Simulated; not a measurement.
Geometry optimisation, DFT PBE-D3(BJ), scalar-relativistic, plane waves, PAW.

The input (input.yaml):

```yaml
crystal:
  lattice:
    - [0.0, 5.43, 5.43]
    - [5.43, 0.0, 5.43]
    - [5.43, 5.43, 0.0]
  atoms:
    - { symbol: Si, position: [0.0, 0.0, 0.0] }
    - { symbol: Si, position: [0.125, 0.125, 0.125] }
    - { symbol: Si, position: [0.0, 0.0, 0.5] }
    - { symbol: Si, position: [0.125, 0.125, 0.625] }
    - { symbol: Si, position: [0.0, 0.5, 0.0] }
    - { symbol: Si, position: [0.125, 0.625, 0.125] }
    - { symbol: Si, position: [0.0, 0.5, 0.5] }
    - { symbol: Si, position: [0.125, 0.625, 0.625] }
    - { symbol: Si, position: [0.5, 0.0, 0.0] }
    - { symbol: Si, position: [0.625, 0.125, 0.125] }
    - { symbol: Si, position: [0.5, 0.0, 0.5] }
    - { symbol: Si, position: [0.625, 0.125, 0.625] }
    - { symbol: Si, position: [0.5, 0.5, 0.0] }
    - { symbol: Si, position: [0.625, 0.625, 0.125] }
    - { symbol: Si, position: [0.5, 0.5, 0.5] }
    - { symbol: Si, position: [0.625, 0.625, 0.625] }
    - { symbol: Si, position: [0.31916686, 0.3097034, 0.81319047] }
basis:
  ecutwfc: 420.0
kpoints:
  mp_grid: { grid: [2, 2, 2] }
hamiltonian:
  xc: pbe
  dispersion: d3bj
  pseudopotentials: { kind: paw, paw: { folder: soft_1 } }
scf:
  occupations: { method: gaussian, width: 0.02 }
  lower_state_search: "off"
relax:
  f_tol: 0.03
  max_steps: 60
  adjacent_minimum: "off"
```

Launched with:

```bash
$ dft run input.yaml --threads 1 --pin off --max-ram 3072MiB --backend cpu --events-out ev --progress --plain --runs-dir out
```

**Question.** Where does it end, and by what steps?

**Answer.** The run converged. The force dipped under the threshold on the way, but the program's further checks kept it going. Limits of this set-up: coarse k mesh. After 5 steps the energy has fallen by 0.967 eV; Si4 moved furthest, 0.33 Å.

```json
{"step": "0", "energy less start (eV)": "0.0000", "largest force component (eV/Å)": "2.423", "accepted": "yes"}
{"step": "1", "energy less start (eV)": "-0.7118", "largest force component (eV/Å)": "1.065", "accepted": "yes"}
{"step": "2", "energy less start (eV)": "-0.9587", "largest force component (eV/Å)": "0.137", "accepted": "yes"}
{"step": "3", "energy less start (eV)": "-0.9656", "largest force component (eV/Å)": "0.030", "accepted": "yes"}
{"step": "4", "energy less start (eV)": "-0.9656", "largest force component (eV/Å)": "0.030", "accepted": "yes"}
{"step": "5", "energy less start (eV)": "-0.9667", "largest force component (eV/Å)": "0.029", "accepted": "yes"}
```

```xyz
17
Lattice="0.0000 5.4300 5.4300 5.4300 0.0000 5.4300 5.4300 5.4300 0.0000" Properties=species:S:1:pos:R:3
Si 0.049 0.051 -0.014
Si 1.452 1.434 1.239
Si 2.897 2.908 0.181
Si 4.261 4.258 1.551
Si 2.812 -0.066 2.629
Si 4.082 1.308 4.025
Si 5.489 2.697 2.774
Si 6.866 3.981 4.158
Si -0.073 2.804 2.632
Si 1.300 4.087 4.017
Si 2.698 5.486 2.769
Si 3.959 6.862 4.172
Si 2.541 2.550 5.254
Si 3.900 3.900 6.622
Si 5.346 5.356 5.540
Si 6.741 6.741 6.796
Si 6.078 6.092 3.371
```

Run time: 24 s on 1 thread of Arm Neoverse V2 (shared host), peak memory 0.49 GiB.
